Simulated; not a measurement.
Input:

Input:
```yaml
crystal:
  periodic: [false, false, false]
  atoms:
    - {symbol: Ge, position_ang: [-0.13787901, -0.70653447, -0.11847276]}
    - {symbol: O, position_ang: [1.70995650, -0.50860189, -0.37761207]}
    - {symbol: Cl, position_ang: [-0.66448713, 1.62851734, 0.29063880]}
    - {symbol: H, position_ang: [-0.04865765, -0.97579602, 1.49866258]}
    - {symbol: H, position_ang: [2.07741535, -0.03108058, 0.37250271]}
basis:
  gaussian:
    orbitals: def2-TZVPD
hamiltonian:
  xc: {name: B97M-V}
total_charge: -1
output: {forces: true}
```

Task: What final total energy does it print?

Result: -2613.26532 Eh (B97M-V/def2-TZVPD). The basis has 158 functions.

It need not be the lowest isomer of its formula. Whether it binds its extra electron was not tested at this geometry.
